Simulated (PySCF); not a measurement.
**`InChI=1S/C6H5NS2/c8-6-3-4-5(9-6)1-2-7-4/h1-3,7-8H`**

Molfile (atoms numbered from 1):
```
C6H5NS2
     RDKit          3D

 14 15  0  0  0  0  0  0  0  0999 V2000
    3.6195   -0.7330   -0.6537 S   0  0  0  0  0  0  0  0  0  0  0  0
    1.8969   -0.4424   -0.4736 C   0  0  0  0  0  0  0  0  0  0  0  0
    1.2574    0.1118    0.5952 C   0  0  0  0  0  0  0  0  0  0  0  0
   -0.1322    0.1746    0.3556 C   0  0  0  0  0  0  0  0  0  0  0  0
   -1.2529    0.5989    0.9981 N   0  0  0  0  0  0  0  0  0  0  0  0
   -2.3303    0.3698    0.1866 C   0  0  0  0  0  0  0  0  0  0  0  0
   -1.9210   -0.2046   -0.9888 C   0  0  0  0  0  0  0  0  0  0  0  0
   -0.5243   -0.3297   -0.8855 C   0  0  0  0  0  0  0  0  0  0  0  0
    0.8373   -0.8991   -1.7903 S   0  0  0  0  0  0  0  0  0  0  0  0
    3.9461   -0.2417    0.5411 H   0  0  0  0  0  0  0  0  0  0  0  0
    1.7550    0.4484    1.4868 H   0  0  0  0  0  0  0  0  0  0  0  0
   -1.2911    1.0108    1.9146 H   0  0  0  0  0  0  0  0  0  0  0  0
   -3.3204    0.6314    0.5036 H   0  0  0  0  0  0  0  0  0  0  0  0
   -2.5406   -0.4956   -1.8118 H   0  0  0  0  0  0  0  0  0  0  0  0
  1  2  1  0
  2  3  2  0
  3  4  1  0
  4  5  1  0
  5  6  1  0
  6  7  2  0
  7  8  1  0
  8  9  1  0
  9  2  1  0
  8  4  2  0
  1 10  1  0
  3 11  1  0
  5 12  1  0
  6 13  1  0
  7 14  1  0
M  END
```

Computed with PySCF 2.14.0, GIAO PBE0/pcSseg-1 magnetisability, rotational g tensor and spin-rotation constants, non-relativistic, gas phase. Geometry: GFN2-xTB.

Question: Give the nuclear spin-rotation constants along the inertial axes (H = +C I·J) beside the isotropic shieldings.

Answer: Rotational constants 3.4752, 0.7916, 0.6448 GHz. A star marks the isotopologue with that one atom substituted, in its own axes.
```
atom  isotope  Caa (kHz)  Cbb (kHz)  Ccc (kHz)  mean (kHz)  σ (ppm)
  N5      14N      0.338      0.098      0.033       0.156    118.7
 H10       1H     -0.406      0.043     -0.076      -0.146     27.6
 H11       1H     -0.276      0.063     -0.073      -0.095     25.2
 H12       1H     -0.328      0.059     -0.069      -0.113     24.2
 H13       1H      0.325     -0.078     -0.067       0.060     25.0
 H14       1H     -0.231      0.053     -0.070      -0.083     25.2
  S1     33S*      0.616      0.235      0.169       0.340    521.3
  C2     13C*      1.579      0.270      0.127       0.659     44.5
  C3     13C*      1.169      0.280      0.101       0.517     76.5
  C4     13C*      1.485      0.283      0.126       0.631     47.3
  C6     13C*      1.433      0.245      0.110       0.596     65.5
  C7     13C*      1.194      0.290      0.077       0.520     80.1
  C8     13C*      1.453      0.277      0.117       0.616     54.5
  S9     33S*      1.117      0.296      0.183       0.532    348.9
```
For the geometry as given, no vibrational averaging.

The PySCF run behind this (14 atoms in its input) took 64 s of wall time on one thread of Arm Neoverse V1, with a peak memory of 0.85 GiB. The host was shared with other jobs.
